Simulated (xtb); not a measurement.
CCl2F, charge +1, singlet, geometry from GFN2-xTB (a state made from the parent by changing its charge), atoms displaced at random by about 0.06 Å a coordinate; GFN2-xTB in xtb.

Here is a job for xtb.
```
$ xtb mol.xyz --gfn 2 --chrg 1 --uhf 0 --ohess --json

# file mol.xyz
4

F     -0.09475512     1.51708464     0.04318545
C      0.15162501     0.32483974    -0.06064877
Cl     1.48191444    -0.50087462    -0.03384109
Cl    -1.49904561    -0.51920120     0.01641437
```

Output, abridged:

```
   ID    Z sym.   atoms
    1    9 F      1
    2    6 C      2
    3   17 Cl     3, 4

           -------------------------------------------------
          |                Calculation Setup                |
           -------------------------------------------------

           -------------------------------------------------
          |                 G F N 2 - x T B                 |
           -------------------------------------------------

          ...................................................
          :                      SETUP                      :
          :.................................................:
          :  # basis functions                  28          :
          :  # atomic orbitals                  26          :
          :  # shells                           10          :
          :  # electrons                        24          :
          :  max. iterations                   250          :
          :  Hamiltonian                  GFN2-xTB          :
          :  restarted?                      false          :
          :  GBSA solvation                  false          :
          :  PC potential                    false          :
          :  electronic temp.          300.0000000     K    :
          :  accuracy                    1.0000000          :
          :  -> integral cutoff          0.2500000E+02      :
          :  -> integral neglect         0.1000000E-07      :
          :  -> SCF convergence          0.1000000E-05 Eh   :
          :  -> wf. convergence          0.1000000E-03 e    :
          :  Broyden damping             0.4000000          :
          :  net charge                          1          :
          :  unpaired electrons                  0          :
          ...................................................

 iter      E             dE          RMSdq      gap      omega  full diag
   1    -15.4134149 -0.154134E+02  0.592E+00    2.71       0.0  T
   2    -15.4357478 -0.223329E-01  0.323E+00    2.19       1.0  T
   3    -15.4391169 -0.336912E-02  0.191E+00    2.25       1.0  T
   4    -15.4392030 -0.861471E-04  0.748E-01    2.40       1.0  T
   5    -15.4402334 -0.103033E-02  0.472E-01    2.26       1.0  T
   6    -15.4404163 -0.182918E-03  0.288E-01    2.28       1.0  T
   7    -15.4405277 -0.111382E-03  0.962E-02    2.30       1.0  T
   8    -15.4405344 -0.676066E-05  0.606E-02    2.30       1.0  T
   9    -15.4405412 -0.675860E-05  0.360E-02    2.30       1.4  T
  10    -15.4405447 -0.349401E-05  0.897E-03    2.31       5.6  T
  11    -15.4405448 -0.110360E-06  0.443E-03    2.31      11.3  T
  12    -15.4405448 -0.167999E-07  0.164E-03    2.31      30.6  T
  13    -15.4405448 -0.268041E-08  0.342E-04    2.31     146.1  T
  14    -15.4405448 -0.193227E-09  0.155E-04    2.31     322.7  T

   *** convergence criteria satisfied after 14 iterations ***

         :::::::::::::::::::::::::::::::::::::::::::::::::::::
         ::                     SUMMARY                     ::
         :::::::::::::::::::::::::::::::::::::::::::::::::::::
         :: total energy             -15.389890601997 Eh    ::
         :: gradient norm              0.134160678425 Eh/a0 ::
         :: HOMO-LUMO gap              2.308453242125 eV    ::
         ::.................................................::
         :: SCC energy               -15.440544695971 Eh    ::
         :: -> isotropic ES            0.153441550560 Eh    ::
         :: -> anisotropic ES         -0.005491953487 Eh    ::
         :: -> anisotropic XC         -0.011514329978 Eh    ::
         :: -> dispersion             -0.002157407645 Eh    ::
         :: repulsion energy           0.050654093974 Eh    ::
         :: add. restraining           0.000000000000 Eh    ::
         :: total charge               1.000000000000 e     ::
         :::::::::::::::::::::::::::::::::::::::::::::::::::::

      -----------------------------------------------------------
[...]
 * total energy  :   -15.3898906 Eh     change       -0.3104361E-10 Eh
 * total energy  :   -15.3928880 Eh     change       -0.2997376E-02 Eh
 * total energy  :   -15.4083699 Eh     change       -0.1548194E-01 Eh
 * total energy  :   -15.4114747 Eh     change       -0.3104828E-02 Eh
 * total energy  :   -15.4124772 Eh     change       -0.1002412E-02 Eh
 * total energy  :   -15.4128365 Eh     change       -0.3593501E-03 Eh
 * total energy  :   -15.4129007 Eh     change       -0.6419556E-04 Eh
 * total energy  :   -15.4129101 Eh     change       -0.9424917E-05 Eh
 * total energy  :   -15.4129130 Eh     change       -0.2837368E-05 Eh
   *** GEOMETRY OPTIMIZATION CONVERGED AFTER 9 ITERATIONS ***
         :: total energy             -15.412912965021 Eh    ::
[...]
eigval :      286.56   386.95   491.10   590.10   921.55  1202.85
 reduced masses (amu)
   1: 33.16   2: 27.65   3: 28.28   4: 22.19   5: 33.01   6: 34.74   7: 29.39   8: 25.24
   9: 13.91  10: 28.39  11: 15.28  12: 14.52
 IR intensities (km·mol⁻¹)
   1:  5.25   2:  7.17   3:  5.35   4:  2.40   5:  5.64   6:  5.72   7:  0.12   8: 25.96
   9:  0.12  10:  1.10  11: 81.11  12:202.95
 Raman intensities (Ä⁴*amu⁻¹)
   1:  0.00   2:  0.00   3:  0.00   4:  0.00   5:  0.00   6:  0.00   7:  0.00   8:  0.00
   9:  0.00  10:  0.00  11:  0.00  12:  0.00
 output can be read by thermo (or use thermo option).
 writing <g98.out> molden fake output.
 recommended (thermochemical) frequency scaling factor: 1.0
           -------------------------------------------------
          |             Thermodynamic Functions             |
           -------------------------------------------------

c2v symmetry found (for desy threshold:  0.10E+00) used in thermo

          ...................................................
          :                      SETUP                      :
          :.................................................:
          :  # frequencies                           6      :
          :  # imaginary freq.                       0      :
          :  linear?                             false      :
          :  only rotor calc.                    false      :
          :  symmetry                              c2v      :
          :  rotational number                       2      :
          :  scaling factor                  1.0000000      :
          :  rotor cutoff                   50.0000000 cm⁻¹ :
          :  imag. cutoff                  -20.0000000 cm⁻¹ :
          :.................................................:

    mode    ω/cm⁻¹     T·S(HO)/kcal·mol⁻¹    T·S(FR)/kcal·mol⁻¹   T·S(vib)
   ------------------------------------------------------------------------
       1    286.56    -0.44549 ( 99.91%)    -0.53921 (  0.09%)    -0.44557
   ------------------------------------------------------------------------

   temp. (K)  partition function   enthalpy   heat capacity  entropy
                                   cal/mol     cal/K/mol   cal/K/mol   J/K/mol
 298.15  VIB   1.88                  766.886      6.193      3.823
         ROT  0.545E+05              888.752      2.981     24.654
         INT  0.102E+06             1655.638      9.174     28.477
         TR   0.995E+27             1481.254      4.968     39.757
         TOT                        3136.8922    14.1420    68.2336   285.4895

       T/K    H(0)-H(T)+PV         H(T)/Eh          T*S/Eh         G(T)/Eh
   ------------------------------------------------------------------------
    298.15    0.499896E-02    0.138362E-01    0.324200E-01   -0.185838E-01
   ------------------------------------------------------------------------

         :::::::::::::::::::::::::::::::::::::::::::::::::::::
         ::                  THERMODYNAMIC                  ::
         :::::::::::::::::::::::::::::::::::::::::::::::::::::
         :: total free energy         -15.431496730512 Eh   ::
         ::.................................................::
         :: total energy              -15.412912965021 Eh   ::
         :: zero point energy           0.008837279076 Eh   ::
         :: G(RRHO) w/o ZPVE           -0.027421044567 Eh   ::
         :: G(RRHO) contrib.           -0.018583765491 Eh   ::
         :::::::::::::::::::::::::::::::::::::::::::::::::::::

optimized geometry written to: xtbopt.xyz

           -------------------------------------------------
          | TOTAL ENERGY              -15.412912965021 Eh   |
          | TOTAL ENTHALPY            -15.399076730035 Eh   |
          | TOTAL FREE ENERGY         -15.431496730512 Eh   |
          | GRADIENT NORM               0.000781696566 Eh/α |
          | HOMO-LUMO GAP               3.002592182393 eV   |
           -------------------------------------------------

normal termination of xtb
```
